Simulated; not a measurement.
Reactions of CH2BFOS, SMILES `O=C(S)BF`.

Calculated with an electronic-structure code (gas phase, PBE0-D4/def2-TZVP geometries, no zero-point term in ΔE). CCSD(T)/CBS adds triple-zeta CCSD(T) − MP2 to the extrapolated MP2 energy (def2 sets, frozen cores). This one scheme is used for every species, atoms too. Functionals use def2-TZVPP. Open shells (•) are unrestricted, without spin–orbit coupling. Spin–orbit coupling would lower the free atoms: a little for B, C, F, O, S. For Ge, Se outer-core shells are correlated without core-valence functions, so the limit isn't a true one: a few kJ/mol of doubt a bond, and 10 to 20 or more in all where bonds break to atoms. Scalar relativity is left out up to krypton. One conformer a species, not always the lowest.

```tsv
reaction	B2PLYP (eV)	LDA (SPW92) (eV)
`O=C(S)BF` + `[NH2][GeH3]` → `O=C(S)[NH][GeH3]` + `BF`	-0.50	-0.54
`O=C(S)BF` + H₂ → `O=CBF` + H₂S	-0.12	0.20
`O=C(S)BF` → `OC1(F)BS1`	1.59	1.08
`O=C(S)BF` + `O=C[SeH]` → `O=C[Se]C(=O)S` + `BF`	0.22	0.24
`O=C(S)BF` → B• + C• + F• + 2 H• + O• + S•	28.99	34.68
```

Give the CCSD(T)/CBS values in the same order. (Best estimate.)

The calculation gave: -0.48, -0.15, 1.48, 0.21, 29.10 eV.

Largest T1 diagnostic: 0.017, for `O=C(S)BF`.

Wall-clock times of runs on species here (2 to 10 atoms): PBE0-D4/def2-TZVPP single point (10 runs), 0.05 to 6 s each; PBE0-D4/def2-TZVP vibrational analysis (10 runs), 0.15 s to 3.6 min each. They ran on 2 to 4 threads of various Arm Neoverse and Intel Xeon processors (where recorded). Some hosts were shared, so the times are rough. The program was a development build.
